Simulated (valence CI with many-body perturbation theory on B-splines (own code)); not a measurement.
E1 transitions of Fm⁸⁵⁺

Method: valence CI with perturbative core correlation (CI+MBPT): five valence electrons over a frozen Dirac-Fock core [Ne], radial functions for each j: 11 s, 11 p, 10 d, 8 f, 5 g, 2 h, with the one-electron correlation potential Σ1 (screened to all orders), the two-electron term Σ2, the three-electron term Σ3, Breit, model QED; selected single and double excitations, second order for the rest, scaled by the run's own slope (own B-spline code, finite nucleus).

The last digits are not significant, and no measured levels were compared; by estimate large intervals hold to a few tenths of a per cent, small ones and those within an open d or f shell to about a per cent. Among the levels kept, up to 3500 cm⁻¹ of a level comes from second order outside the variational space, and about a tenth of that is noise between levels of different J, which matters for small intervals.

Lines 51 to 100 of 596 in falling wavelength, among levels below 321.49 Ry, chosen from the strongest by gf and those to the six lowest levels. Wavelengths and rates use the calculated energies. Electric multipoles are in the length gauge with retardation, E1 and E2 with the static RPA response of the core. Weak lines are less certain than strong ones. Lines between different terms over intervals too small for the method are left out, as are lines whose strength nearly cancels. The highest levels of a list are the least certain.

Levels are named by their leading jj configuration (3d3/2^4 stands for four electrons in 3d with j = 3/2), which in mixed levels can hold well under half, so a name can repeat and another be missing. Letters in brackets count levels of one name in rising energy.

| λ vac (Å) | Upper | Lower | A (s⁻¹) | log gf | Branch % |
| --- | --- | --- | --- | --- | --- |
| 38.68 | (3s 3p1/2 3p3/2 3d3/2^2) J=5/2 [a] | (3s 3p1/2 3p3/2^2 3d3/2) J=7/2 [a] | 4.17e+10 | -1.25 | 0.7 |
| 38.64 | (3s 3p1/2 3p3/2^2 3d5/2) J=9/2 [c] | (3s^2 3p3/2^2 3d5/2) J=9/2 | 6.11e+10 | -0.86 | 0.3 |
| 38.58 | (3s^2 3p1/2 3p3/2 3d3/2) J=3/2 [a] | (3s^2 3p1/2 3p3/2^2) J=3/2 | 3.79e+10 | -1.47 | 0.8 |
| 38.56 | (3s 3p1/2^2 3d5/2^2) J=7/2 | (3s^2 3p1/2 3d5/2^2) J=7/2 | 3.73e+10 | -1.18 | 1.3 |
| 38.39 | (3s 3p1/2 3p3/2^2 3d5/2) J=7/2 [c] | (3s^2 3p3/2^2 3d5/2) J=9/2 | 6.67e+10 | -0.93 | 0.3 |
| 38.38 | (3s 3p1/2 3p3/2^2 3d3/2) J=3/2 [b] | (3s 3p1/2 3p3/2^3) J=5/2 | 1.06e+11 | -1.03 | 0.4 |
| 38.36 | (3p1/2^2 3p3/2^2 3d3/2) J=5/2 | (3s 3p1/2 3p3/2^2 3d3/2) J=7/2 [b] | 6.55e+10 | -1.06 | 0.1 |
| 38.12 | (3s 3p1/2^2 3d3/2 3d5/2) J=5/2 [b] | (3s^2 3p1/2 3d3/2 3d5/2) J=7/2 [a] | 4.47e+10 | -1.23 | 2.7 |
| 37.80 | (3s 3p1/2^2 3d3/2 3d5/2) J=3/2 [b] | (3s^2 3p1/2 3d3/2 3d5/2) J=5/2 [b] | 7.11e+10 | -1.21 | 4.2 |
| 37.78 | (3s 3p1/2^2 3d3/2^2) J=5/2 | (3s 3p1/2^2 3p3/2 3d3/2) J=3/2 [b] | 4.88e+10 | -1.20 | 22.8 |
| 37.76 | (3s 3p1/2^2 3p3/2 3d5/2) J=7/2 [b] | (3s^2 3p1/2 3p3/2 3d5/2) J=9/2 | 8.61e+10 | -0.83 | 0.6 |
| 37.72 | (3s^2 3p1/2 3p3/2 3d3/2) J=3/2 [b] | (3s^2 3p1/2 3p3/2^2) J=5/2 | 7.52e+10 | -1.19 | 1.4 |
| 37.67 | (3s 3p1/2 3p3/2^2 3d5/2) J=5/2 [c] | (3s^2 3p3/2^2 3d5/2) J=7/2 | 5.76e+10 | -1.13 | 0.2 |
| 37.67 | (3s 3p1/2 3p3/2^2 3d3/2) J=5/2 [e] | (3s^2 3p3/2^2 3d3/2) J=7/2 | 8.47e+10 | -0.97 | 0.1 |
| 37.36 | (3s 3p1/2 3p3/2 3d3/2^2) J=5/2 [e] | (3s^2 3p3/2 3d3/2^2) J=7/2 | 7.47e+10 | -1.03 | 0.1 |
| 37.15 | (3s^2 3p1/2 3p3/2 3d3/2) J=5/2 [a] | (3s^2 3p1/2 3p3/2^2) J=3/2 | 1.32e+09 | -2.78 | 3.7 |
| 37.03 | (3s^2 3p1/2 3p3/2 3d3/2) J=7/2 | (3s^2 3p1/2 3p3/2^2) J=5/2 | 5.71e+09 | -2.03 | 76.6 |
| 36.77 | (3p1/2^2 3p3/2^2 3d3/2) J=7/2 | (3s 3p1/2 3p3/2^2 3d3/2) J=9/2 | 1.63e+11 | -0.58 | 0.5 |
| 36.76 | (3p1/2^2 3p3/2^2 3d3/2) J=1/2 | (3s 3p1/2 3p3/2^2 3d3/2) J=3/2 [b] | 1.53e+11 | -1.21 | 0.6 |
| 36.44 | (3s^2 3p1/2^2 3d3/2) J=3/2 | (3s^2 3p1/2^2 3p3/2) J=3/2 | 2.66e+10 | -1.67 | 100.0 |
| 36.32 | (3s^2 3p1/2 3p3/2 3d3/2) J=1/2 [a] | (3s^2 3p1/2 3p3/2^2) J=3/2 | 1.38e+10 | -2.26 | 1.7 |
| 36.04 | (3s^2 3p1/2 3p3/2 3d3/2) J=3/2 [b] | (3s^2 3p1/2 3p3/2^2) J=3/2 | 3.44e+08 | -3.57 | 0.0 |
| 35.87 | (3s 3p1/2^2 3p3/2 3d5/2) J=7/2 [b] | (3s^2 3p1/2 3p3/2 3d5/2) J=7/2 [a] | 3.94e+10 | -1.22 | 0.3 |
| 34.03 | (3s^2 3p1/2 3d3/2 3d5/2) J=9/2 | (3s^2 3p1/2 3p3/2 3d5/2) J=9/2 | 3.16e+10 | -1.26 | 2.0 |
| 33.77 | (3p1/2^2 3p3/2^2 3d3/2) J=5/2 | (3s 3p1/2 3p3/2^2 3d3/2) J=7/2 [a] | 7.49e+10 | -1.11 | 0.2 |
| 32.42 | (3s^2 3p1/2 3p3/2 3d3/2) J=1/2 [b] | (3s^2 3p1/2 3p3/2^2) J=1/2 | 7.55e+09 | -2.62 | 0.0 |
| 32.29 | (3s^2 3p1/2 3p3/2 3d3/2) J=5/2 [b] | (3s^2 3p1/2 3p3/2^2) J=5/2 | 7.66e+09 | -2.14 | 0.0 |
| 31.86 | (3s^2 3p1/2 3p3/2 3d3/2) J=3/2 [c] | (3s^2 3p1/2 3p3/2^2) J=1/2 | 3.38e+09 | -2.69 | 0.0 |
| 31.05 | (3s^2 3p1/2 3p3/2 3d3/2) J=5/2 [b] | (3s^2 3p1/2 3p3/2^2) J=3/2 | 1.62e+09 | -2.85 | 0.0 |
| 30.05 | (3s^2 3p1/2 3p3/2 3d3/2) J=3/2 [c] | (3s^2 3p1/2 3p3/2^2) J=5/2 | 1.56e+10 | -2.07 | 0.0 |
| 29.43 | (3s^2 3p1/2 3p3/2 3d3/2) J=1/2 [b] | (3s^2 3p1/2 3p3/2^2) J=3/2 | 1.84e+10 | -2.32 | 0.0 |
| 28.97 | (3s^2 3p1/2 3p3/2 3d3/2) J=3/2 [c] | (3s^2 3p1/2 3p3/2^2) J=3/2 | 1.88e+09 | -3.02 | 0.0 |
| 20.93 | (3s 3p1/2^2 3d5/2^2) J=7/2 | (3s^2 3p1/2 3d3/2 3d5/2) J=5/2 [c] | 2.84e+11 | -0.83 | 9.8 |
| 19.34 | (3s^2 3p1/2 3p3/2 3d5/2) J=3/2 [a] | (3s^2 3p1/2 3p3/2^2) J=1/2 | 9.34e+09 | -2.68 | 0.7 |
| 19.33 | (3s 3p1/2^2 3d5/2^2) J=9/2 | (3s^2 3p1/2 3d3/2 3d5/2) J=7/2 [a] | 1.06e+11 | -1.23 | 3.8 |
| 19.25 | (3s^2 3p1/2 3p3/2 3d5/2) J=7/2 [a] | (3s^2 3p1/2 3p3/2^2) J=5/2 | 4.80e+09 | -2.67 | 19.3 |
| 19.14 | (3s 3p1/2^2 3d3/2 3d5/2) J=7/2 [b] | (3s 3p1/2^2 3p3/2 3d3/2) J=5/2 [b] | 6.48e+11 | -0.55 | 39.3 |
| 18.87 | (3s 3p1/2^2 3d5/2^2) J=5/2 | (3s 3p1/2^2 3p3/2 3d5/2) J=3/2 [b] | 4.03e+11 | -0.89 | 12.8 |
| 18.82 | (3s^2 3p3/2^2 3d5/2) J=1/2 | (3s^2 3p3/2^3) J=3/2 | 6.58e+11 | -1.16 | 73.7 |
| 18.81 | (3s 3p1/2^2 3d5/2^2) J=9/2 | (3s 3p1/2^2 3p3/2 3d5/2) J=7/2 [b] | 3.14e+11 | -0.78 | 11.2 |
| 18.78 | (3s^2 3p1/2 3d5/2^2) J=3/2 | (3s^2 3p1/2 3p3/2 3d5/2) J=1/2 | 7.14e+11 | -0.82 | 19.9 |
| 18.70 | (3s 3p1/2^2 3d5/2^2) J=7/2 | (3s^2 3p1/2 3d3/2 3d5/2) J=5/2 [b] | 7.15e+11 | -0.52 | 24.6 |
| 18.66 | (3s^2 3p1/2 3p3/2 3d5/2) J=3/2 [a] | (3s^2 3p1/2 3p3/2^2) J=5/2 | 1.10e+11 | -1.64 | 8.8 |
| 18.61 | (3s 3p1/2 3p3/2^2 3d5/2) J=7/2 [b] | (3s 3p1/2 3p3/2^3) J=5/2 | 1.44e+11 | -1.22 | 1.2 |
| 18.61 | (3s^2 3p1/2 3d5/2^2) J=9/2 | (3s^2 3p1/2 3p3/2 3d5/2) J=7/2 [b] | 2.02e+12 | 0.02 | 71.6 |
| 18.60 | (3s^2 3p1/2 3d5/2^2) J=7/2 | (3s^2 3p1/2 3p3/2 3d5/2) J=5/2 [b] | 2.14e+12 | -0.05 | 63.5 |
| 18.59 | (3s^2 3p1/2 3d5/2^2) J=5/2 | (3s^2 3p1/2 3p3/2 3d5/2) J=3/2 [b] | 8.05e+11 | -0.60 | 24.6 |
| 18.59 | (3s 3p1/2 3p3/2^2 3d5/2) J=1/2 [a] | (3s 3p1/2 3p3/2^3) J=3/2 [a] | 5.75e+11 | -1.22 | 5.1 |
| 18.58 | (3s^2 3p3/2 3d3/2 3d5/2) J=3/2 [a] | (3s^2 3p3/2^2 3d3/2) J=1/2 | 4.19e+11 | -1.06 | 0.6 |
| 18.54 | (3s^2 3p3/2 3d3/2 3d5/2) J=9/2 [a] | (3s^2 3p3/2^2 3d3/2) J=7/2 | 2.54e+11 | -0.88 | 0.4 |

(1) How does gf follow from A for the line at 36.44 Å?

Results:

(1) gf = 1.4992 × (2J+1)_upper × A / σ², with σ = 2743981 cm⁻¹ and 2J+1 = 4: gf = 0.0212.

Cost: the calculation behind this took 2.1 min of wall time on one thread of Intel Xeon Platinum 8488C (Sapphire Rapids). The host was shared with other jobs.
